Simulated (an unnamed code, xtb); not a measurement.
Breaking the Ga1–H2 bond in GaH3 (SMILES [GaH3]) (multiplicity 1 held, fragments rigid). Energies count from the point at 1.570 Å.
Geometry at that point (charge 0, multiplicity 1):
```tsv
atom	x (Å)	y (Å)	z (Å)
Ga	0.0000	0.0000	0.0000
H	1.5659	-0.1090	-0.0205
H	-0.8774	-1.3017	0.0061
H	-0.6885	1.4107	0.0144
```

```json
[
 {"level": "GFN2-xTB", "energy at R = 5.024 Å (kcal/mol)": "92.68", "minus FCI/cc-pVDZ": "12.23", "cost": "-"},
 {"level": "R-HF/cc-pVDZ", "energy at R = 5.024 Å (kcal/mol)": "154.74", "minus FCI/cc-pVDZ": "74.28", "cost": "-"},
 {"level": "U-HF/cc-pVDZ", "energy at R = 5.024 Å (kcal/mol)": "64.46", "minus FCI/cc-pVDZ": "-15.99", "cost": "-"},
 {"level": "R-MP2/cc-pVDZ", "energy at R = 5.024 Å (kcal/mol)": "112.88", "minus FCI/cc-pVDZ": "32.43", "cost": "-"},
 {"level": "U-MP2/cc-pVDZ", "energy at R = 5.024 Å (kcal/mol)": "77.37", "minus FCI/cc-pVDZ": "-3.08", "cost": "-"},
 {"level": "R-SCS-MP2/cc-pVDZ", "energy at R = 5.024 Å (kcal/mol)": "104.97", "minus FCI/cc-pVDZ": "24.52", "cost": "-"},
 {"level": "U-SCS-MP2/cc-pVDZ", "energy at R = 5.024 Å (kcal/mol)": "79.78", "minus FCI/cc-pVDZ": "-0.67", "cost": "-"},
 {"level": "R-CCSD/cc-pVDZ", "energy at R = 5.024 Å (kcal/mol)": "86.84", "minus FCI/cc-pVDZ": "6.39", "cost": "-"},
 {"level": "U-CCSD/cc-pVDZ", "energy at R = 5.024 Å (kcal/mol)": "80.30", "minus FCI/cc-pVDZ": "-0.16", "cost": "-"},
 {"level": "R-CCSD(T)/cc-pVDZ", "energy at R = 5.024 Å (kcal/mol)": "74.52", "minus FCI/cc-pVDZ": "-5.93", "cost": "-"},
 {"level": "U-CCSD(T)/cc-pVDZ", "energy at R = 5.024 Å (kcal/mol)": "80.37", "minus FCI/cc-pVDZ": "-0.09", "cost": "-"},
 {"level": "R-CCSDT/cc-pVDZ", "energy at R = 5.024 Å (kcal/mol)": "80.72", "minus FCI/cc-pVDZ": "0.26", "cost": "-"},
 {"level": "R-CCSDT(Q)/cc-pVDZ", "energy at R = 5.024 Å (kcal/mol)": "80.14", "minus FCI/cc-pVDZ": "-0.32", "cost": "-"},
 {"level": "CASSCF(2,2)/cc-pVDZ", "energy at R = 5.024 Å (kcal/mol)": "73.93", "minus FCI/cc-pVDZ": "-6.52", "cost": "-"},
 {"level": "SC-NEVPT2 on CASSCF(2,2)/cc-pVDZ", "energy at R = 5.024 Å (kcal/mol)": "77.99", "minus FCI/cc-pVDZ": "-2.46", "cost": "×1"},
 {"level": "FIC-NEVPT4(SD) on CASSCF(2,2)/cc-pVDZ", "energy at R = 5.024 Å (kcal/mol)": "80.23", "minus FCI/cc-pVDZ": "-0.22", "cost": "×1"},
 {"level": "FIC-MRCISD on CASSCF(2,2)/cc-pVDZ", "energy at R = 5.024 Å (kcal/mol)": "80.36", "minus FCI/cc-pVDZ": "-0.09", "cost": "-"},
 {"level": "FIC-MRCISD+Q on CASSCF(2,2)/cc-pVDZ", "energy at R = 5.024 Å (kcal/mol)": "80.62", "minus FCI/cc-pVDZ": "0.17", "cost": "×1"},
 {"level": "FCI/cc-pVDZ", "energy at R = 5.024 Å (kcal/mol)": "80.45", "minus FCI/cc-pVDZ": "0.00", "cost": "-"}
]
```

 Full CI is exact for the correlated electrons in its own basis alone.

The rows run from 64.46 (U-HF/cc-pVDZ) to 154.74 kcal/mol (R-HF/cc-pVDZ). In cc-pVDZ the value moves R-HF 154.74, R-MP2 112.88, R-CCSD 86.84, R-CCSD(T) 74.52, a shift of -80.22 from R-HF to R-CCSD(T). At this long bond R-CCSD ends 6.39 kcal/mol above full CI (80.45) and R-CCSD(T) falls 5.93 below it, as its perturbative triples overshoot: both are failures of the method on a closed-shell reference, not the bond's true energy.

Restricted levels (R-, RO-) in cc, def2 and unpolarised 6-31G sets keep to the state of the molecule at rest. U- levels take the lowest unrestricted solution at each point, which mixes spins at long bonds. Active spaces are followed from a long bond inwards. Full CI gives the lowest state of the spin. Levels need not reach the same state.

Frozen-core correlation. Filled d and f shells under p-block atoms count as core.

Doubts at one or more of the structures used: a restricted determinant that unrestricted orbitals would lower (R-HF/cc-pVDZ, R-MP2/cc-pVDZ, R-SCS-MP2/cc-pVDZ, R-CCSD/cc-pVDZ, R-CCSD(T)/cc-pVDZ, R-CCSDT/cc-pVDZ, R-CCSDT(Q)/cc-pVDZ); a spin-contaminated determinant (U-HF/cc-pVDZ, U-MP2/cc-pVDZ, U-SCS-MP2/cc-pVDZ, U-CCSD/cc-pVDZ, U-CCSD(T)/cc-pVDZ); other coupled-cluster roots lie near (R-CCSD/cc-pVDZ, R-CCSD(T)/cc-pVDZ, R-CCSDT/cc-pVDZ, R-CCSDT(Q)/cc-pVDZ); T1 above 0.05 (R-CCSD/cc-pVDZ, R-CCSD(T)/cc-pVDZ, R-CCSDT/cc-pVDZ, R-CCSDT(Q)/cc-pVDZ).

Run with the unnamed code; xtb for the GFN methods. Each number belongs to the level named beside it. The GFN methods have no spin term and hold the electronic entropy of 300 K.

Costs are rough ratios of core time to FIC-NEVPT4(SD) on CASSCF(2,2)/cc-pVDZ (about 1.7 s over the structures, on one shared machine); a dash marks a level with no comparable run of its own.
